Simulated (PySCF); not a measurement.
Method: PBE-D3(BJ)/def2-TZVP // PBE-D3(BJ)/def2-SVP (PySCF). Gas-phase values, no solvent. One relaxed conformer stands for a flexible species; it need not be the lowest. Excitations are Tamm–Dancoff values on a coarser integration grid. The basis has no diffuse functions, so Rydberg states are missing or too high.

Reference species (SMILES): `c12ncccc2c(cc(B)c1)B` (neutral, multiplicity 1).

| Quantity | Result |
|---|---|
| S1–T1 gap (TDA) | 0.18 eV |
| LUMO | -3.65 eV |

Changed species: `c1cccc2c1nc(B)cc2B`.

### Question
Predict the effect on the S1–T1 gap (TDA) and LUMO.

### Answer
the S1–T1 gap (TDA) rises by 0.26 eV, to 0.44 eV; the LUMO decreases by 0.23 eV, to -3.88 eV.
